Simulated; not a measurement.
`CSB(F)Cl` + `OC(F)(F)F` → `FB(Cl)OC(F)(F)F` + CH₃SH at 600 K and 1 bar (ligand exchange at a B–S bond).

Isolated molecules relaxed with PBE0-D4/def2-TZVP; ΔE leaves out vibrations. CCSD(T)/CBS adds triple-zeta CCSD(T) − MP2 to the extrapolated MP2 energy (def2 sets, frozen cores). This one scheme is used for every species. Each species was taken in one conformer, which may not be the lowest.

| species | CCSD(T)/CBS energy (Eh) | H − E (kJ/mol) | S (J/(mol·K)) |
| --- | --- | --- | --- |
| `CSB(F)Cl` | -1022.12842 | 176.9 | 417.8 |
| `OC(F)(F)F` | -413.21409 | 116.8 | 349.1 |
| `FB(Cl)OC(F)(F)F` | -997.12510 | 135.4 | 459.0 |
| CH₃SH | -438.22835 | 152.3 | 296.8 |

H − E and S are ideal-gas, rigid-rotor, harmonic terms from PBE0-D4/def2-TZVP, for one conformer and one mirror image of each species. 1 Eh = 2625.50 kJ/mol, R = 8.31446 J/(mol·K).

Problem. By hand: ΔE, ΔH, ΔS and ΔG.

Solution. ΔE = (-997.12510) + (-438.22835) − (-1022.12842) − (-413.21409) = -0.01094 Eh = -28.7 kJ/mol. Δ(H − E) = 135.4 + 152.3 − 176.9 − 116.8 = -6.0, so ΔH = -34.7 kJ/mol. ΔS = 459.0 + 296.8 − 417.8 − 349.1 = -11.1 J/(mol·K). ΔG = -34.7 − 600 × (-11.1)/1000 = -28.0 kJ/mol.

Problem. By hand: the equilibrium constant, and the temperature at which ΔG would vanish if ΔH and ΔS stayed fixed.

Solution. log₁₀ K = −ΔG/(RT ln 10) = 2.4. ΔG = 0 at ΔH/ΔS = 3126 K, far beyond where these terms or the molecules hold.

The number of gas molecules stays the same, so ΔS is small and ΔH decides. A doubt of 5 kJ/mol in ΔE shifts log₁₀ K by 0.4 here. Other conformers and mirror images would add mixing entropy, several J/(mol·K) or more a flexible species. Modes under 60 cm⁻¹, often nearly free rotors, make the harmonic entropy too high. These are equilibria of isolated gas molecules and say nothing of rates. Largest T1 diagnostic: 0.012 (customary marks: 0.02 for closed shells, 0.045 for open ones).

Wall times of runs on species here (6 to 8 atoms): PBE0-D4/def2-TZVP relaxation (4 runs), 2.7 to 90 s each on 2 to 4 threads, plus one NVIDIA H100 GPU for one of the runs; PBE0-D4/def2-TZVP vibrational analysis (4 runs), 7.5 s to 3.5 min each on 2 to 4 threads, plus one NVIDIA H100 GPU for one of the runs. They ran on AMD EPYC 7R13 or Intel Xeon 6975P-C (where recorded). Some hosts and some GPUs were shared with other jobs. The program was a development build.
